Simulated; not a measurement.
Geometry optimisation, RKS PBE0-D4/STO-3G.

Input file:

```yaml
crystal:
  periodic: [false, false, false]
  atoms:
    - { symbol: "N", position_ang: [-2.3248, -0.5674, -1.179] }
    - { symbol: Si, position_ang: [-0.7454, -0.2084, -1.8548] }
    - { symbol: B, position_ang: [0.5687, -0.6096, -0.5282] }
    - { symbol: Al, position_ang: [0.6807, -2.454, 0.3862] }
    - { symbol: Si, position_ang: [1.6113, 0.8281, 0.2688] }
    - { symbol: Si, position_ang: [0.2577, 1.9679, 1.6654] }
    - { symbol: H, position_ang: [-2.3799, -1.5321, -0.9301] }
    - { symbol: H, position_ang: [-2.4095, 0.0358, -0.3071] }
    - { symbol: H, position_ang: [-0.5148, -1.0261, -2.9991] }
    - { symbol: H, position_ang: [-0.6365, 1.2146, -2.2026] }
    - { symbol: H, position_ang: [-0.10983, -3.71478, -0.11001] }
    - { symbol: H, position_ang: [1.79747, -2.63816, 1.55401] }
    - { symbol: H, position_ang: [2.6989, 0.317, 1.0247] }
    - { symbol: H, position_ang: [2.0671, 1.7506, -0.7501] }
    - { symbol: H, position_ang: [-0.8894, 2.4535, 0.9078] }
    - { symbol: H, position_ang: [-0.2175, 1.0737, 2.7323] }
    - { symbol: H, position_ang: [1.0046, 3.0968, 2.2784] }
basis:
  gaussian: { orbitals: STO-3G }
hamiltonian:
  xc: pbe0
  dispersion: d4
relax:
  f_tol: 0.015
  max_steps: 40
output:
  orbitals: {}
```

Launched with:

```bash
$ dft run input.yaml --threads 1 --pin off --max-ram 2048MiB --backend cpu --events-out ev --progress --plain --runs-dir out
```

Question: Where does it end, and by what steps?

Answer: It did not converge within its limit. Limits of this set-up: minimal basis. After 39 steps the energy has fallen by 0.866 eV; H11 moved furthest, 2.41 Å.

| step | energy less start (eV) | largest force component (eV/Å) | accepted |
| --- | --- | --- | --- |
| 0 | 0.0000 | 3.469 | yes |
| 2 | -0.5522 | 0.201 | yes |
| 4 | -0.5709 | 0.208 | yes |
| 6 | -0.5821 | 0.200 | yes |
| 8 | -0.6042 | 0.502 | yes |
| 10 | -0.6976 | 0.237 | yes |
| 12 | -0.7649 | 0.386 | yes |
| 14 | -0.8264 | 0.105 | yes |
| 16 | -0.8202 | 0.449 | no |
| 18 | -0.8481 | 0.073 | yes |
| 20 | -0.8491 | 0.041 | yes |
| 22 | -0.8500 | 0.037 | yes |
| 24 | -0.8512 | 0.054 | yes |
| 26 | -0.8526 | 0.086 | yes |
| 28 | -0.8541 | 0.128 | yes |
| 30 | -0.8552 | 0.214 | no |
| 32 | -0.8594 | 0.062 | yes |
| 34 | -0.8621 | 0.091 | yes |
| 36 | -0.8641 | 0.057 | yes |
| 38 | -0.8656 | 0.082 | yes |
| 39 | -0.8663 | 0.033 | yes |

```xyz
17
Properties=species:S:1:pos:R:3
N -2.243 -1.128 -1.978
Si -0.772 -0.130 -1.751
B 0.432 -0.552 -0.260
Al 0.434 -2.301 0.714
Si 1.630 0.881 0.292
Si 0.523 2.094 1.830
H -1.974 -2.143 -1.954
H -2.847 -1.033 -1.124
H -0.002 -0.278 -2.970
H -1.249 1.236 -1.686
H -0.402 -2.490 1.949
H 1.262 -3.455 0.222
H 2.854 0.407 0.899
H 2.018 1.765 -0.784
H -0.703 2.628 1.287
H 0.176 1.283 2.972
H 1.321 3.201 2.301
```

Run time: 110 s on 1 thread of Intel(R) Xeon(R) 6975P-C (Granite Rapids), with other jobs on the host, peak memory 0.19 GiB.
